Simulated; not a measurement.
All-electron atom: neutral tennessine in [Rn] 5f14 6d10 7s2 7p5 (a chosen configuration; the ground configuration is not known). All-electron calculation, Dirac Kohn-Sham, SOGGA, spin-unpolarised, spherical densities, point nucleus; open shells are shared between the two j in proportion to 2j + 1. Program: a radial shooting solver on a logarithmic mesh with Libxc functionals.

Spin-orbit splittings of the eigenvalues, e(l+1/2) - e(l-1/2), with zeta = 2 splitting/(2l+1) and mean radii in bohr:

shell  occ.  splitting (eV)  zeta (eV)  <r> j=l-1/2  <r> j=l+1/2
2p        6           14180       9450      0.02788      0.04239
3p        6            3461       2307      0.09005       0.1160
3d       10           547.0      218.8      0.09855       0.1053
4p        6            1001      667.5       0.2056       0.2523
4d       10           150.8      60.32       0.2432       0.2550
4f       14           45.01      12.86       0.2338       0.2393
5p        6           296.5      197.7       0.4182       0.5074
5d       10           39.87      15.95       0.5310       0.5559
5f       14           9.130      2.609       0.6205       0.6350
6p        6           69.35      46.23       0.8655        1.082
6d       10           6.234      2.494        1.310        1.397
7p        5           7.842      5.228        2.201        3.145

Run time: the run behind this took 0.39 s of wall time on one thread (processor not recorded).
